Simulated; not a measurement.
Basis sets compared for cis-Mn(MeOH)2(tfac)2 (C₁₂H₁₆F₆MnO₆). Charge 0, multiplicity 6. Geometry PBE-D4/def2-SVP. The program on 4 threads of AMD EPYC 7R13 on a shared host and a share (37 GiB) of an NVIDIA H100 80GB HBM3; times are rough, and most runs start from earlier orbitals.

Cartesian coordinates in Å:
```
C -3.507 0.894 0.477
C -0.898 -0.970 -3.618
C 0.346 -1.217 1.807
C 1.294 -1.105 2.978
C 0.164 -2.491 1.180
C -0.612 -2.667 0.031
C -0.762 -4.080 -0.561
C 0.335 2.947 0.375
C -0.002 4.219 1.123
C 1.697 2.520 0.328
C 2.137 1.354 -0.312
C 3.626 0.973 -0.198
F -2.067 -4.426 -0.628
F -0.118 -5.033 0.147
F -0.269 -4.111 -1.828
F 3.753 -0.131 0.587
F 4.392 1.945 0.345
F 4.137 0.669 -1.408
Mn -0.643 0.296 -0.615
O -2.888 0.289 -0.662
O -0.404 0.116 -2.829
O -0.215 -0.147 1.410
O -1.233 -1.770 -0.641
O -0.640 2.325 -0.154
O 1.448 0.504 -0.970
H -2.920 -0.691 -0.576
H -4.610 0.766 0.449
H -3.262 1.972 0.439
H -3.107 0.479 1.428
H 0.577 0.108 -2.813
H -0.566 -0.874 -4.674
H -2.003 -0.910 -3.593
H -0.594 -1.955 -3.209
H 0.929 -0.336 3.685
H 2.275 -0.756 2.588
H 1.453 -2.067 3.500
H 0.663 -3.367 1.611
H -0.521 3.946 2.066
H -0.716 4.820 0.528
H 0.887 4.825 1.373
H 2.449 3.137 0.835
```

Single mean-field runs in def2-SVP, def2-TZVP are fitted with def2-universal-jkfit. No other spin state of charge 0 was run.

Binding counts from free atoms (C triplet, F doublet, Mn sextet, O triplet, H doublet) in the same basis, without a counterpoise term.

| level | functions | energy (Eh) | HOMO (eV) | LUMO (eV) | binding per atom (eV) | wall time |
| --- | --- | --- | --- | --- | --- | --- |
| PBE-D4/def2-SVP | 447 | -2665.3935 | -4.09 | -2.62 | 4.72 | 7 s |
| PBE0-D4/def2-SVP | 447 | -2665.4498 | -6.18 | -1.75 | 4.56 | 8 s |

(1) Estimate the rows for PBE-D4/def2-TZVP (with forces), PBE0-D4/def2-TZVP.

Results:

(1) 
```tsv
level	functions	energy (Eh)	HOMO (eV)	LUMO (eV)	binding per atom (eV)	wall time
PBE-D4/def2-TZVP (with forces)	885	-2667.2962	-4.29	-2.87	4.62	13 s
PBE0-D4/def2-TZVP	885	-2667.3382	-6.29	-1.92	4.46	15 s
```
